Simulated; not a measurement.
Values are calculated unless marked as measured or tabulated.
Question: These are the eigenvalues of the occupied orbitals of an atom or ion with whole-number occupations (Ry). Level of theory: Dirac Kohn-Sham, PBEsol, spin-unpolarised, spherical densities, finite nucleus; Fermi nuclear charge, rms radius of each element as measured or else 0.836 A^(1/3) + 0.57 fm (a radial shooting solver on a logarithmic mesh with Libxc functionals).

| orbital | eigenvalue |
|---|---|
| 1s1/2 | -10183.84 |
| 2s1/2 | -1957.909 |
| 2p1/2 | -1895.850 |
| 2p3/2 | -1488.216 |
| 3s1/2 | -506.2386 |
| 3p1/2 | -477.2025 |
| 3p3/2 | -381.4924 |
| 3d3/2 | -335.5573 |
| 3d5/2 | -317.0163 |
| 4s1/2 | -134.9526 |
| 4p1/2 | -121.4357 |
| 4p3/2 | -95.56749 |
| 4d3/2 | -74.13814 |
| 4d5/2 | -69.51862 |
| 4f5/2 | -41.27140 |
| 4f7/2 | -39.99658 |
| 5s1/2 | -31.61680 |
| 5p1/2 | -26.05378 |
| 5p3/2 | -19.40430 |
| 5d3/2 | -11.24504 |
| 5d5/2 | -10.25994 |
| 6s1/2 | -5.29880 |
| 6p1/2 | -3.65663 |
| 6p3/2 | -2.63917 |
| 5f5/2 | -1.44925 |
| 5f7/2 | -1.31776 |

Which element is it, and in what charge state? The configuration may be excited. Open shells, if any, fill j = l - 1/2 first.

Answer: Z = 99, einsteinium, charge +2: Es2+ in [Rn] 5f11. The list shows which subshells hold electrons but not how many an open one holds; the 1s level, -5091.9 hartree, gives Z - s = 100.9 by -(Z - s)^2/2, which with screening and relativity narrows Z to a few neighbours, and the depths of the outer levels then fix element, charge and occupations together.

The run behind this took 0.19 s of wall time on one thread (processor not recorded).
